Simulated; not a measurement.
Consider the redistribution: `[SiH3][SnH3]` + `B[N]([GeH3])C=C` → `C=C[SiH2][SnH3]` + `B[NH][GeH3]`.

Calculated with an electronic-structure code (gas phase, PBE0-D4/def2-TZVP geometries, no zero-point term in ΔE). CCSD(T)/CBS is the MP2 limit (def2-TZVPP, def2-QZVPP) plus CCSD(T) − MP2 in def2-TZVPP, frozen cores. Elements past krypton have def2 core potentials. For Ge, Sn outer-core shells are correlated without core-valence functions, which leaves a few kJ/mol of doubt a bond. Scalar relativity is left out up to krypton. One conformer a species, not always the lowest.

```json
{"species": "`[SiH3][SnH3]`", "CCSD(T)/def2-TZVPP energy (Eh)": "-506.28539"}
{"species": "`B[N]([GeH3])C=C`", "CCSD(T)/def2-TZVPP energy (Eh)": "-2235.94432"}
{"species": "`C=C[SiH2][SnH3]`", "CCSD(T)/def2-TZVPP energy (Eh)": "-583.54442"}
{"species": "`B[NH][GeH3]`", "CCSD(T)/def2-TZVPP energy (Eh)": "-2158.69808"}
```

Work out ΔE.

ΔE = (-583.54442) + (-2158.69808) − (-506.28539) − (-2235.94432) = -0.01279 Eh = -8.0 kcal/mol. CCSD(T)/CBS gives -8.5 kcal/mol.

Largest T1 diagnostic among the species: 0.013.

The D4 term adds +1.0 kcal/mol with B3LYP and +0.5 kcal/mol with PBE0; it sums over pairs of atoms, weighted by their polarisabilities, and B3LYP, whose exchange is more repulsive, gets the larger term. In def2-TZVPP, CCSD(T) changes the Hartree–Fock value by +2.0 kcal/mol (the triples alone add +0.5 kcal/mol) and MP2 changes it by +1.9 kcal/mol.

B3LYP here is the variant with VWN-RPA as its local correlation; programs differ in this.

Wall-clock times of runs on species here (8 to 13 atoms): PBE0-D4/def2-TZVPP single point (4 runs), 2.3 to 9 s each on 2 to 4 threads, plus one NVIDIA H100 GPU for one of the runs; PBE0-D4/def2-TZVP vibrational analysis (2 runs), 1.7 to 2.1 min each on 2 threads. They ran on AMD EPYC 7R13 or Intel Xeon 6975P-C (where recorded). Some hosts and some GPUs were shared, and the program was a development build.
